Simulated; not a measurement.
Results of a calculation; reference values are marked as such.
Species: Cf+. Configuration: [Rn] 5f10 7s1 (the NIST ground configuration). Level of theory: Dirac Kohn-Sham, BLYP, spin-unpolarised, spherical densities, finite nucleus; open shells fill j = l - 1/2 first; Fermi nuclear charge, rms radius 5.84 fm (estimated from 0.836 A^(1/3) + 0.57 fm) (a radial shooting solver on a logarithmic mesh with Libxc functionals).

Unscreened Slater integrals over Kohn-Sham orbitals (cm^-1). Large and small components are both included. Empty in this configuration: 6d3/2.

integral,value
"F0(7s1/2,7s1/2)",55217
"F0(7s1/2,5f7/2)",69632
"G3(7s1/2,5f7/2)",4415.2
"F0(7s1/2,5f5/2)",69882
"G3(7s1/2,5f5/2)",4014.6
"F0(7s1/2,6p3/2)",67314
"G1(7s1/2,6p3/2)",8736.1
"F0(7s1/2,6d3/2)",59743
"G2(7s1/2,6d3/2)",24607
"F0(5f7/2,5f7/2)",164820
"F2(5f7/2,5f7/2)",79752
"F4(5f7/2,5f7/2)",51493
"F6(5f7/2,5f7/2)",37616
"F0(5f7/2,5f5/2)",167960
"F2(5f7/2,5f5/2)",81477
"F4(5f7/2,5f5/2)",52676
"G2(5f7/2,5f5/2)",81349
"G4(5f7/2,5f5/2)",52611
"G6(5f7/2,5f5/2)",38461
"F0(5f7/2,6p3/2)",128720
"F2(5f7/2,6p3/2)",55158
"G2(5f7/2,6p3/2)",36363
"G4(5f7/2,6p3/2)",26502
"F0(5f7/2,6d3/2)",86367
"F2(5f7/2,6d3/2)",25767
"G3(5f7/2,6d3/2)",11452
"G5(5f7/2,6d3/2)",8387.4
"F0(5f5/2,5f5/2)",171250
"F2(5f5/2,5f5/2)",83371
"F4(5f5/2,5f5/2)",53991
"F0(5f5/2,6p3/2)",130150
"F2(5f5/2,6p3/2)",54754
"G2(5f5/2,6p3/2)",34760
"G4(5f5/2,6p3/2)",25547
"F0(5f5/2,6d3/2)",86831
"F2(5f5/2,6d3/2)",24984
"G1(5f5/2,6d3/2)",14798
"G3(5f5/2,6d3/2)",10521
"F0(6p3/2,6p3/2)",113640
"F2(6p3/2,6p3/2)",61716
"F0(6p3/2,6d3/2)",82156
"F2(6p3/2,6d3/2)",36809
"G1(6p3/2,6d3/2)",40704
"G3(6p3/2,6d3/2)",24963
"F0(6d3/2,6d3/2)",67779
"F2(6d3/2,6d3/2)",34361

Timing: the run behind this needed 0.29 s of wall time on one thread (processor not recorded).
